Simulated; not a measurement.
Effect of the nuclear size on neutral thorium, [Rn] 6d2 7s2. All-electron calculation, Dirac Kohn-Sham, PBE, spin-unpolarised, spherical densities, finite nucleus; open shells are shared between the two j in proportion to 2j + 1; Fermi nuclear charge, rms radius 5.7848 fm. Program: a radial shooting solver on a logarithmic mesh with Libxc functionals. The rms radius is varied about that value; shifts are against it.

rms radius (fm),total energy shift (eV),density at nucleus (e/bohr^3),1s1/2 shift (meV),2s1/2 shift (meV),6s1/2 shift (meV),6p1/2 shift (meV),7s1/2 shift (meV),6d5/2 shift (meV),7p1/2 (empty) shift (meV)
4.8303,-92.4,5.748e+06,-36000,-5940,-16.2,1.44,-1.44,1.34,0.554
5.5361,-24.8,5.341e+06,-9670,-1590,-4.36,0.387,-0.387,0.361,0.149
5.7848,0,5.217e+06,0.000,0.000,0.000,0.000,0.000,0.000,0.000
6.2187,44.5,5.017e+06,17300,2860,7.81,-0.692,0.694,-0.647,-0.267
6.8318,110,4.769e+06,42800,7060,19.3,-1.70,1.71,-1.60,-0.658

Slopes of the eigenvalues against <r^2> in GHz/fm^2, as finite differences over the two radii next to the reference (eigenvalue slopes, not the field-shift constants of lines): 1s1/2 814000, 2s1/2 134000, 6s1/2 367, 6p1/2 -32.5, 7s1/2 32.6, 6d5/2 -30.4, 7p1/2 (empty) -12.5.

Timing: 5 timed runs behind this took 0.28 to 0.29 s of wall time each (median 0.29 s), on one thread (processor not recorded).
